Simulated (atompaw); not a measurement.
**holmium (Ho): PAW (atompaw) pseudisation with PBEsol, scalar-relativistic reference atom.**

The input file (atompaw 4.2.0.5):

```
Ho 67
GGA-PBESOL scalarrelativistic loggrid 2001 logderivrange -6 5 276
6 6 5 4 0 0
6 1 0
5 2 0
4 3 11
0 0 0
c
c
c
c
v
v
c
c
c
v
v
c
c
v
v
3
2.95 2.20 2.55 1.65
n
n
y
0.3
n
y
2.6
n
custom rrkj gramschmidtortho sinc
4 0 ultrasoft
2.35
2.95
2.10
2.90
2.95
2.95
1.05
1.05
PWSCFOUT
UPFDX 0.0125d0 UPFXMIN -7.d0 UPFZMESH 67.d0
END
```

Command:

```bash
atompaw < Ho.input > Ho.log
```

Resulting log (summary file):

```
Completed calculations for Ho (AE)

 Exchange-correlation type: GGA, Perdew-Burke-Ernzerhof modified (PBEsol)

 Radial integration grid is logarithmic
 r0 =   1.0133651E-04 h =   6.7895459E-03   n =      2001 rmax =   8.0000000E+01

 Scalar relativistic calculation

 AEatom converged in 136 iterations
   nz     =  67.00
   delta  =       2.686490636020E-15

 All Electron Orbital energies:
  n  l      occupancy      energy
  1  0      2.0000000E+00 -4.0776078E+03
  2  0      2.0000000E+00 -6.8206434E+02
  3  0      2.0000000E+00 -1.5231835E+02
  4  0      2.0000000E+00 -3.0065890E+01
  5  0      2.0000000E+00 -3.7058450E+00
  6  0      2.0000000E+00 -2.7980995E-01
  2  1      6.0000000E+00 -6.0428708E+02
  3  1      6.0000000E+00 -1.2855585E+02
  4  1      6.0000000E+00 -2.2246073E+01
  5  1      6.0000000E+00 -1.9035184E+00
  6  1      0.0000000E+00 -8.2869653E-02
  3  2      1.0000000E+01 -9.8404651E+01
  4  2      1.0000000E+01 -1.1688756E+01
  5  2      0.0000000E+00 -7.7912816E-02
  4  3      1.1000000E+01 -2.3444766E-01

 Total energy
   Total                    :   -25224.49498811825470

 ---
 Completed calculations for Ho (SC)

 Exchange-correlation type: GGA, Perdew-Burke-Ernzerhof modified (PBEsol)

 Radial integration grid is logarithmic
 r0 =   1.0133651E-04 h =   6.7895459E-03   n =      2001 rmax =   8.0000000E+01

 Scalar relativistic calculation

 SCatom converged in   4 iterations
   nz     =  67.00
   delta  =       7.742575734073E-17

 Valence Electron Orbital energies:
  n  l      occupancy      energy
   5  0      2.0000000E+00 -3.7058450E+00
   6  0      2.0000000E+00 -2.7980995E-01
   5  1      6.0000000E+00 -1.9035184E+00
   6  1      0.0000000E+00 -8.2869647E-02
   5  2      0.0000000E+00 -7.7912817E-02
   4  3      1.1000000E+01 -2.3444766E-01

 Total energy
   Total                    :   -25224.49498809186844
   Valence                  :     -821.42784720490761

 PAW parameters:
       lmax =            3
         rc =    2.9513841783729271
        irc =         1515
   rc_shape =    2.2040843455735168
    rc_vloc =    2.5591842318351397
    rc_core =    1.6572109885010478
   Vloc: Non norm-conserving form with l= 4;e=   0.0000E+00
   Projector type: RRKJ pseudization + Gram-Schmidt ortho.
   Sinc^2 compensation charge shape zeroed at   2.2041E+00

 Number of basis functions     8
 No.   n  nodes  l      Energy         Cp coeff         Occ
  1    5    4    0   -0.3705845E+01  0.1000000E+01  0.2000000E+01
  2    6    5    0   -0.2798099E+00  0.4528495E+00  0.2000000E+01
  3    5    3    1   -0.1903518E+01  0.1000000E+01  0.6000000E+01
  4    6    4    1   -0.8286965E-01  0.1441217E+01  0.0000000E+00
  5    5    2    2   -0.7791282E-01  0.1000000E+01  0.0000000E+00
  6  999    3    2    0.3000000E+00  0.1045998E-01  0.0000000E+00
  7    4    0    3   -0.2344477E+00  0.1000000E+01  0.1100000E+02
  8  999    1    3    0.2600000E+01  0.2234664E+00  0.0000000E+00

 Eigenvalues of overlap operator (in the basis of projectors):
    1        2.38775877E-02
    2        4.92995879E-01
    3        1.12925858E+00
    4        1.64905841E+00
    5        1.38872213E+01
    6        1.42648318E+01
    7        1.80171106E+01
    8        3.53628829E+01

 Orbital leakage outside PAW augmentation regions
   orb  is_core?  %out_of_sphere
   1 0    T           0.00
   2 0    T           0.00
   3 0    T           0.00
   4 0    T           0.00
   5 0    F           0.25
   6 0    F          77.27
   2 1    T           0.00
   3 1    T           0.00
   4 1    T           0.00
   5 1    F           1.87
   6 1    F          94.44
   3 2    T          -0.00
   4 2    T           0.00
   5 2    F          53.48
   4 3    F           0.91

 Summary of PAW energies
   Total valence energy     :   -821.42913605182514
   Smooth energy            :    149.99364602356525
   One center               :   -971.42278207539039
   Smooth kinetic           :    152.86680750277358
   Vloc energy              :     13.40179918708957
   Smooth exch-corr         :    -22.67057199289893
   One-center xc            :   -509.59668237015404
```

The run took about 86 s on one core of a shared server CPU.
